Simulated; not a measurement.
The numbers below are computed, except where a source is named.
Species: Fm3+. Configuration: [Rn] 5f8 6d1 7p2 (not the ground configuration).

Code: a radial shooting solver on a logarithmic mesh with Libxc functionals. Model: scalar-relativistic Kohn-Sham, PBE, spin-polarised, spherical densities, point nucleus; open shells are filled with parallel spins first (spin-orbit coupling, left out, can overturn this in heavy ions).

Energy parts (eV):
part                       energy
total                  -945043.08
kinetic                1161586.09
electron-nucleus      -2433594.32
Hartree                 341894.90
exchange-correlation    -14929.74

Orbitals (lengths in bohr, moments of r in powers of bohr):
| orbital | occ. | eigenvalue (eV) | <1/r> |
|---|---|---|---|
| 1s up | 1 | -143050.7 | 145.0 |
| 1s down | 1 | -143050.6 | 145.0 |
| 2s up | 1 | -27686.75 | 34.17 |
| 2s down | 1 | -27686.67 | 34.17 |
| 2p up | 3 | -22201.57 | 26.91 |
| 2p down | 3 | -22201.49 | 26.91 |
| 3s up | 1 | -7214.521 | 12.46 |
| 3s down | 1 | -7213.489 | 12.46 |
| 3p up | 3 | -5722.827 | 10.45 |
| 3p down | 3 | -5721.719 | 10.45 |
| 3d up | 5 | -4605.750 | 9.592 |
| 3d down | 5 | -4604.858 | 9.593 |
| 4s up | 1 | -1966.439 | 5.456 |
| 4s down | 1 | -1965.758 | 5.454 |
| 4p up | 3 | -1481.571 | 4.667 |
| 4p down | 3 | -1481.007 | 4.666 |
| 4d up | 5 | -1056.021 | 4.209 |
| 4d down | 5 | -1055.382 | 4.209 |
| 4f up | 7 | -625.9775 | 3.870 |
| 4f down | 7 | -624.9697 | 3.870 |
| 5s up | 1 | -497.0539 | 2.524 |
| 5s down | 1 | -493.9253 | 2.531 |
| 5p up | 3 | -341.6042 | 2.141 |
| 5p down | 3 | -337.6771 | 2.149 |
| 5d up | 5 | -195.0368 | 1.811 |
| 5d down | 5 | -190.5758 | 1.816 |
| 5f up | 7 | -59.0296 | 1.339 |
| 5f down | 1 | -54.5328 | 1.333 |
| 6s up | 1 | -110.5620 | 1.122 |
| 6s down | 1 | -106.6082 | 1.113 |
| 6p up | 3 | -70.0670 | 0.8994 |
| 6p down | 3 | -66.9057 | 0.8887 |
| 6d up | 1 | -34.5299 | 0.6413 |
| 6d down | 0 | -32.1301 | 0.6347 |
| 7p up | 2 | -22.9625 | 0.3855 |

The highest occupied level is 7p up at -22.962 eV. The configuration is held as typed, so some empty levels lie below it. Spin moment in Bohr magnetons: 9.

Timing: the calculation behind this took 0.38 s of wall time on one thread (processor not recorded).
